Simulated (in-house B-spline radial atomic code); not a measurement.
Th²⁺ is squeezed into an impenetrable sphere of radius R (the orbitals vanish at R). Method: Dirac-Kohn-Sham LDA VWN5, spherical fractional occupations, Fermi nucleus of rms radius 5.7848 fm. Calculated with an all-electron radial atomic-structure program (B-spline basis).

Energies in eV above the free ion in [Rn] 5f1 6d1:

| R (bohr) | highest level (eV) | [Rn] 5f1 6d1 | [Xe] 4f14 5d10 5f1 6s2 6p5 6d1 6f1 | [Xe] 4f14 5d9 5f2 6s2 6p6 6d1 |
| --- | --- | --- | --- | --- |
| 9.39 | -13.6 | 0.001736 | 32.57 | 86.35 |
| 6.57 | -13.4 | 0.1313 | 35.16 | 86.46 |
| 5.24 | -12.4 | 0.9441 | 40.29 | 87.24 |
| 3.94 | -7.16 | 8.23 | 59.44 | 94.36 |
| 3.8 | -5.83 | 10.66 | 64.14 | 96.76 |
| 3 | 10.4 | 52.16 | 126.4 | 138.2 |
| 2.54 | 35.4 | 142.1 | 238.7 | 229.2 |
| 2.23 | 69.1 | 293.6 | 412.6 | 382.9 |
| 1.95 | 124 | 593.9 | 740 | 687.9 |
| 1.4 | 426 | 2896 | 3114 | 3017 |

(1) Does [Xe] 4f14 5d10 5f1 6s2 6p5 6d1 6f1 fall below [Rn] 5f1 6d1 under compression?

(2) Does [Xe] 4f14 5d9 5f2 6s2 6p6 6d1 fall below [Rn] 5f1 6d1 under compression?

The highest level is first positive in the row R = 3 bohr, pushed up by confinement above the zero of the free ion's potential. Each configuration is held fixed and needn't be the lowest in the sphere.

Results:

(1) No, it stays above over the whole range.

(2) No, it stays above over the whole range.

Timing: 31 timed runs behind this needed 1.5 to 2.8 s of wall time each (median 1.7 s), on one thread (processor not recorded).
